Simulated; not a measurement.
A nudged elastic band was laid between two geometries of C$_{2}$H$_{10}$AlNOSi (16 atoms, charge 0, multiplicity 1).

All numbers below come from an electronic-structure code, RKS BLYP-D4/STO-3G.

| Item | Value |
| --- | --- |
| movable images | 5 |
| climbing image | yes |
| spring | 5.0 eV/Å² |
| optimiser | quadratic models (default) |
| start path | IDPP |
| force threshold | 0.05 eV/Å |
| iteration limit | 47 |
| end points | relaxed |

Initial state:

```xyz
16
Properties=species:S:1:pos:R:3
C 0.738 0.809 1.851
N 1.297 0.306 0.515
Si 0.079 -0.755 -0.321
Al 0.977 -1.621 -2.276
C -1.393 0.448 -0.599
O -1.917 0.877 0.746
H 1.345 1.669 2.216
H 0.723 0.034 2.658
H -0.322 1.132 1.658
H 2.160 -0.278 0.762
H -0.460 -1.792 0.578
H 2.352 -2.257 -2.267
H 0.192 -1.575 -3.572
H -1.047 1.335 -1.189
H -2.210 -0.032 -1.202
H -2.536 1.677 0.485
```

Final state:

```xyz
16
Properties=species:S:1:pos:R:3
C 1.807 0.321 1.614
N 0.607 0.910 0.872
Si -0.391 -0.395 0.062
Al 0.767 -1.822 -1.373
C -1.783 0.561 -0.852
O -2.713 1.150 0.162
H 2.392 1.144 2.083
H 2.521 -0.280 0.988
H 1.435 -0.342 2.426
H 1.047 1.508 0.098
H -1.017 -1.102 1.178
H 1.278 -3.169 -0.901
H 1.070 -1.392 -2.795
H -1.329 1.355 -1.505
H -2.328 -0.129 -1.554
H -3.386 1.659 -0.458
```

(1) Which bonds break or form, and what moves?

(2) Give the energies along the band, and the barrier.

(3) What is the geometry of the highest image?

Answers

(1) No bond is made or broken. The dihedral C1–N2–Si3–Al4 goes from -176 to -54°.

(2) The run converged. The highest image is number 3 of 0 to 6, 22.9 kJ/mol above the first end and 5.2 kJ/mol above the last; the last end lies 17.7 kJ/mol above the first. A vibrational analysis at the climbing image gives 2 clearly imaginary modes (69i, 48i cm⁻¹): a point of higher order, so a lower path passes nearby. Limits of this set-up: minimal basis.

```json
{"image": "0", "path coordinate (Å)": "0.00", "energy (kJ/mol)": "0.0", "dihedral C1–N2–Si3–Al4 (°)": "-176"}
{"image": "1", "path coordinate (Å)": "1.20", "energy (kJ/mol)": "9.1", "dihedral C1–N2–Si3–Al4 (°)": "-155"}
{"image": "2", "path coordinate (Å)": "2.40", "energy (kJ/mol)": "19.2", "dihedral C1–N2–Si3–Al4 (°)": "-132"}
{"image": "3", "path coordinate (Å)": "3.61", "energy (kJ/mol)": "22.9", "dihedral C1–N2–Si3–Al4 (°)": "-108"}
{"image": "4", "path coordinate (Å)": "4.49", "energy (kJ/mol)": "21.2", "dihedral C1–N2–Si3–Al4 (°)": "-89"}
{"image": "5", "path coordinate (Å)": "5.37", "energy (kJ/mol)": "18.8", "dihedral C1–N2–Si3–Al4 (°)": "-71"}
{"image": "6", "path coordinate (Å)": "6.25", "energy (kJ/mol)": "17.7", "dihedral C1–N2–Si3–Al4 (°)": "-54"}
```

(3) 
```xyz
16
Properties=species:S:1:pos:R:3:forces:R:3
C 1.250 0.566 2.036 0.01 -0.01 0.00
N 0.936 0.813 0.564 -0.01 0.00 0.00
Si -0.168 -0.455 -0.165 0.00 -0.01 0.01
Al 0.891 -1.900 -1.646 0.00 0.01 0.00
C -1.590 0.529 -1.006 0.01 0.00 -0.02
O -2.465 1.107 0.062 0.00 0.00 0.00
H 1.923 1.373 2.407 0.00 0.01 0.00
H 1.743 -0.414 2.269 0.00 0.00 0.00
H 0.303 0.612 2.617 0.00 0.00 -0.01
H 1.889 0.770 0.079 -0.01 0.00 0.00
H -0.798 -1.146 0.960 0.00 0.01 0.01
H 1.724 -3.054 -1.125 0.00 0.00 0.00
H 0.817 -1.666 -3.141 0.00 -0.01 0.00
H -1.158 1.330 -1.663 -0.01 0.00 0.01
H -2.176 -0.145 -1.692 0.00 0.00 0.00
H -3.146 1.658 -0.513 0.00 0.00 0.00
```

Time of the run: 2.7 min on 1 thread of Arm Neoverse V1, on a shared host, peak memory 0.11 GiB.
